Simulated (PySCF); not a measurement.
## Vertical excitation energies

Species: C4H9F3Si.
InChI=1S/C4H9F3Si/c1-8-3-4(6,7)2-5/h2-3,8H2,1H3

Level of theory: TDDFT wB97X-D/def2-SVPD, vertical, gas phase, core orbitals frozen in the response in PySCF. One conformer (not necessarily the lowest) at the GFN2-xTB geometry, without solvent, vibrations or thermal averaging. Torsions of this conformer, `[CH3:1][SiH2:2][CH2:3][C:4]([F:5])([F:6])[CH2:7][F:8]`: C1–Si2–C3–C4 62°, Si2–C3–C4–F5 -62°, C3–C4–C7–F8 35°.

```csv
state,E (eV),λ (nm),f,"main configurations (H = HOMO, L = LUMO)"
S1,8.84,140.2,0.069,H→L (79%)
S2,9.00,137.7,0.045,"H→L+1 (34%), H-1→L+1 (28%), H-1→L (9%)"
S3,9.11,136.1,0.024,"H-2→L (48%), H-1→L (17%), H-3→L (8%)"
S4,9.13,135.8,0.0032,"H-1→L (34%), H-2→L (16%), H→L+1 (8%)"
S5,9.15,135.5,0.0026,"H-2→L+1 (32%), H-1→L+1 (22%), H-1→L (12%)"
S6,9.29,133.5,0.081,"H→L+1 (39%), H-2→L+1 (21%), H-1→L+1 (20%)"
S7,9.51,130.4,0.086,"H-3→L+1 (24%), H-3→L (14%), H-2→L+3 (10%)"
S8,9.54,129.9,0.060,"H-1→L+2 (18%), H-2→L+2 (17%), H-3→L+2 (14%)"
```

Triplets (Tamm–Dancoff): T1 8.44 eV, H→L (32%), H→L+1 (22%), H-1→L (18%); T2 8.66 eV, H→L+1 (22%), H-1→L+1 (16%), H→L (15%); T3 8.72 eV, H-2→L (27%), H-2→L+1 (18%), H-2→L+4 (9%).

The lowest singlet lies at 8.84 eV (140 nm, vacuum ultraviolet) and is of moderate strength; its leading configuration is HOMO→LUMO (79%). The strongest level in the table is S7 at 9.51 eV (130 nm, f = 0.086). Löwdin shares by element: HOMO carbon 52% or more, silicon 22%, hydrogen 6% or more (atoms not listed hold the other 20%); LUMO silicon 31%, carbon 19% or more, hydrogen 7% or more (atoms not listed hold the other 43%). The oscillator strengths of these states sum to 0.370; summed over the whole spectrum of an exact calculation they would give the number of electrons, 74 (Thomas–Reiche–Kuhn). Of the 8 states listed, 6 reach f = 0.01 and none stays under 0.0005. Orbital energies (eV): HOMO-3 -11.85, HOMO-2 -11.35, HOMO-1 -11.20, HOMO -11.06, LUMO 2.06, LUMO+1 2.39, LUMO+2 2.69. Only the lowest 8 singlets were computed, as vertical energies without vibronic structure.

Cost: the TDDFT wB97X-D/def2-SVPD run behind this (17 atoms in its input) needed 2.4 min of wall time on one thread of Arm Neoverse N1, with a peak memory of 1.1 GiB. The host was shared with other jobs.
